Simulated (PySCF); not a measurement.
**What builds the first ionisation energy along the 6p block**

All values are computed (PySCF 2.14, energy differences of UHF-based or UKS calculations, no spin-orbit coupling). Each column adds one step, in eV (sums use unrounded values): valence MP2, valence CCSD, valence triples, then the next inner shell at CCSD(T) (Tl 5s 5p 5d, Pb 5s 5p 5d, Bi 5s 5p 5d, Po 5s 5p 5d, At 5s 5p 5d, Rn 5s 5p 5d). References (NIST) marked * lie between the lowest fine-structure levels; the others compare directly ((s) semi-empirical, (t) theoretical).

```csv
element,UHF,+ MP2,+ CCSD,+ (T),+ inner shell,sum,reference
"Tl [Xe] 4f14 5d10 6s2 6p1 → [Xe] 4f14 5d10 6s2 (ANO-RCC-VTZP, spin-free X2C)",4.995,0.163,0.046,0.011,0.107,5.321,5.464
"Pb [Xe] 4f14 5d10 6s2 6p2 → [Xe] 4f14 5d10 6s2 6p1 (ANO-RCC-VTZP, spin-free X2C)",6.583,0.257,0.034,0.015,0.107,6.996,7.417 *
"Bi [Xe] 4f14 5d10 6s2 6p3 → [Xe] 4f14 5d10 6s2 6p2 (ANO-RCC-VTZP, spin-free X2C)",8.223,0.349,0.006,0.020,0.101,8.699,7.286 *
"Po [Xe] 4f14 5d10 6s2 6p4 → [Xe] 4f14 5d10 6s2 6p3 (ANO-RCC-VTZP, spin-free X2C)",7.296,0.657,0.121,0.028,0.128,8.231,8.418 *
"At [Xe] 4f14 5d10 6s2 6p5 → [Xe] 4f14 5d10 6s2 6p4 (ANO-RCC-VTZP, spin-free X2C)",9.001,0.751,0.050,0.034,0.107,9.943,9.318 *
"Rn [Rn] → [Xe] 4f14 5d10 6s2 6p5 (ANO-RCC-VTZP, spin-free X2C)",10.790,0.815,-0.037,0.032,0.089,11.689,10.748 *
```

What remains against the references is mostly basis incompleteness and, for starred values, spin-orbit coupling.

These are valence bases, so the inner-shell step is incomplete.
